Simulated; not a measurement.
Species: Tc IV. Configuration: [Kr] 4d4. All-electron calculation, scalar-relativistic Kohn-Sham, B86b exchange with PBE correlation, spin-polarised, spherical densities, finite nucleus; open shells are filled with parallel spins first (spin-orbit coupling, left out, can overturn this in heavy ions); Fermi nuclear charge, rms radius 4.4112 fm. Program: a radial shooting solver on a logarithmic mesh with Libxc functionals.

Unscreened Slater integrals over Kohn-Sham orbitals (cm^-1). They are taken over the spin-up orbitals.

integral    value
F0(4d,4d)  131410
F2(4d,4d)   66652
F4(4d,4d)   43801
F0(4d,4p)  147060
F2(4d,4p)   72867
G1(4d,4p)   91068
G3(4d,4p)   55775
F0(4d,4s)  151860
G2(4d,4s)   66050
F0(4d,3d)  176900
F2(4d,3d)   32628
F4(4d,3d)   14105
G0(4d,3d)   10482
G2(4d,3d)   11837
G4(4d,3d)  8919.5
F0(4p,4p)  170290
F2(4p,4p)   89809
F0(4p,4s)  178050
G1(4p,4s)  121020
F0(4p,3d)  220380
F2(4p,3d)   51121
G1(4p,3d)   16334
G3(4p,3d)   15799
F0(4s,4s)  187140
F0(4s,3d)  238380
G2(4s,3d)   19455
F0(3d,3d)  500960
F2(3d,3d)  247310
F4(3d,3d)  157250

Derived for the open shells (J is the average intra-shell exchange parameter used in DFT+U). 4d: Racah B = F2/49 - 5 F4/441 = 863.6 cm^-1, C = 35 F4/441 = 3476 cm^-1, C/B = 4.03, F4/F2 = 0.657, J = (F2 + F4)/14 = 7890 cm^-1.

The run behind this needed 0.24 s of wall time on one thread (processor not recorded).
